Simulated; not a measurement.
Stepwise reaction of `C=C[CH2][GeH3]` with hydrogen fluoride, as a gas-phase model of exchange steps in deposition or etching. ΔE in kJ/mol; ΔG adds harmonic PBE0-D4 terms to CCSD(T)/CBS, at 1 bar.

Program: an electronic-structure code. Geometries: PBE0-D4/def2-TZVP. ΔE: electronic, gas phase. CCSD(T)/CBS adds triple-zeta CCSD(T) − MP2 to the extrapolated MP2 energy (def2 sets, frozen cores). This one scheme is used for every species. Functionals use def2-TZVPP. B3LYP here is the variant with VWN-RPA as its local correlation; programs differ in this. For Ge outer-core shells are correlated without core-valence functions, which leaves a few kJ/mol of doubt a bond. Scalar relativity is left out up to krypton. Each species was taken in one conformer, which may not be the lowest.

```json
{"step": "2", "reaction": "`C=C[CH2][GeH2][F]` + H–F → `C=C[CH2][GeH]([F])[F]` + H₂", "PBE-D4": "-58.6", "B3LYP-D4": "-62.2", "ωB97M-V": "-61.5", "CCSD(T)/CBS": "-55.4", "ΔG(500 K)": "-55.4"}
```

Task: Give the row of step 1, `C=C[CH2][GeH3]` + H–F → `C=C[CH2][GeH2][F]` + H₂. (Estimate.)

Result: Computed: 
| step | reaction | PBE-D4 | B3LYP-D4 | ωB97M-V | CCSD(T)/CBS | ΔG(500 K) |
| --- | --- | --- | --- | --- | --- | --- |
| 1 | `C=C[CH2][GeH3]` + H–F → `C=C[CH2][GeH2][F]` + H₂ | -42.2 | -47.6 | -46.2 | -39.3 | -39.4 |

Task: By hand: ΔE of the 2 steps together at CCSD(T)/CBS.

Result: (-39.3) + (-55.4) = -94.7 kJ/mol, or -47.3 kJ/mol a step.

In ΔE each step is lower than the one before. All are downhill at CCSD(T)/CBS. ΔG lies between -55.4 and -39.4 kJ/mol a step. PBE-D4 differs from CCSD(T)/CBS by -3.2 to -2.9 kJ/mol a step. Isolated molecules leave out the surface, adducts and barriers. Largest T1 diagnostic: 0.012.

Wall-clock times of runs on species here (2 to 12 atoms): PBE-D4/def2-TZVPP single point (5 runs), 0.1 to 2.9 s each on 2 to 4 threads, plus one NVIDIA H100 GPU for one of the runs; PBE0-D4/def2-TZVP vibrational analysis (5 runs), 0.15 s to 3.7 min each on 2 to 4 threads, plus one NVIDIA H100 GPU for one of the runs. They ran on Arm Neoverse V1 or Intel Xeon Platinum 8488C (where recorded). Some hosts and some GPUs were shared, so the times are rough. The program was a development build.
